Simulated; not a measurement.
Th60+, configuration [Ar] 3d9.75 4s2 5s0.25 (fractional occupations, a model configuration). Calculated with a radial shooting solver on a logarithmic mesh with Libxc functionals: scalar-relativistic Kohn-Sham, Wu-Cohen GGA, spin-polarised, spherical densities, finite nucleus; open shells are filled with parallel spins first (spin-orbit coupling, left out, can overturn this in heavy ions); Fermi nuclear charge, rms radius 5.7848 fm.

Radial electron density D(r) = 4 pi r^2 rho(r):

```
   r/bohr * D(r) (the largest magnitude, 171, reaches the edge; | marks zero)
   0.0022 |                *
 0.002842 |                     *
 0.003642 |                           *
 0.004668 |                                *
 0.006029 |                                     *
 0.007726 |                                        *
 0.009901 |                                        *
  0.01279 |                                      *
  0.01639 |                                   *
    0.021 |                                    *
  0.02713 |                                          *
  0.03477 |                                                  *
  0.04455 |                                                      *
  0.05755 |                                                *
  0.07375 |                                        *
   0.0945 |                                         *
   0.1221 |                                              *
   0.1564 |                                      *
   0.2005 |                    *
    0.259 |       *
   0.3318 |   *
   0.4252 |*
   0.5493 *
   0.7039 *
    0.902 *
    1.165 *
```

D(r) has 3 maxima, at r = 0.00885, 0.0435, 0.123 bohr, and minima at 0.0182, 0.0812 bohr, inside which lie 1.87, 10.97 electrons.

Run time: the run behind this needed 0.18 s of wall time on one thread (processor not recorded).
